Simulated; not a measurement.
`CO[CH2][AlH][GaH2]` + `[OH][SbH2]` → `[GaH2][O][SbH2]` + `CO[CH2][AlH2]` at 298.15 K and 1 bar (cleavage of the Ga–Al bond).

Computed with an electronic-structure code on PBE0-D4/def2-TZVP structures; ΔE is electronic, products minus reactants. CCSD(T)/CBS adds triple-zeta CCSD(T) − MP2 to the extrapolated MP2 energy (def2 sets, frozen cores). def2 core potentials past Kr. For Ga, Sb outer-core shells are correlated without core-valence functions, which leaves a few kJ/mol of doubt a bond. Scalar relativity is left out up to krypton. Each species was taken in one conformer, which may not be the lowest. Close contacts that the SMILES don't draw, and that count in the energies: Ga···O 2.22 Å in `CO[CH2][AlH][GaH2]`.

```
             species  CCSD(T)/CBS energy (Eh)  H − E (kJ/mol)  S (J/(mol·K))
`CO[CH2][AlH][GaH2]`              -2321.99737           261.6          382.8
        `[OH][SbH2]`               -316.98030            82.9          277.2
   `[GaH2][O][SbH2]`              -2241.53579            98.8          348.6
     `CO[CH2][AlH2]`               -397.45414           234.7          331.0
```

H − E and S are ideal-gas, rigid-rotor, harmonic terms from PBE0-D4/def2-TZVP, for one conformer and one mirror image of each species. 1 Eh = 2625.50 kJ/mol, R = 8.31446 J/(mol·K).

By hand: ΔE, ΔH, ΔS and ΔG.

ΔE = (-2241.53579) + (-397.45414) − (-2321.99737) − (-316.98030) = -0.01226 Eh = -32.2 kJ/mol. Δ(H − E) = 98.8 + 234.7 − 261.6 − 82.9 = -11.0, so ΔH = -43.2 kJ/mol. ΔS = 348.6 + 331.0 − 382.8 − 277.2 = 19.6 J/(mol·K). ΔG = -43.2 − 298.15 × (19.6)/1000 = -49.0 kJ/mol.

By hand: the equilibrium constant, and the temperature at which ΔG would vanish if ΔH and ΔS stayed fixed.

log₁₀ K = −ΔG/(RT ln 10) = 8.6. ΔH and −TΔS have one sign here, so there is no such temperature.

ΔH outweighs TΔS. A doubt of 5 kJ/mol in ΔE shifts log₁₀ K by 0.9 here. Other conformers and mirror images would add mixing entropy, several J/(mol·K) or more a flexible species. Modes under 60 cm⁻¹, often nearly free rotors, make the harmonic entropy too high. These are equilibria of isolated gas molecules and say nothing of rates. Largest T1 diagnostic: 0.016 (customary marks: 0.02 for closed shells, 0.045 for open ones).

Wall-clock times of runs on species here (5 to 13 atoms): PBE0-D4/def2-TZVP relaxation (4 runs), 8.5 s to 2 min each on 2 threads, plus one NVIDIA H100 GPU for one of the runs; PBE0-D4/def2-TZVP vibrational analysis (4 runs), 27 s to 3.2 min each on 2 threads, plus one NVIDIA H100 GPU for one of the runs. They ran on various AMD EPYC, Arm Neoverse and Intel Xeon processors. The hosts and some GPUs were shared with other jobs. The program was a development build.
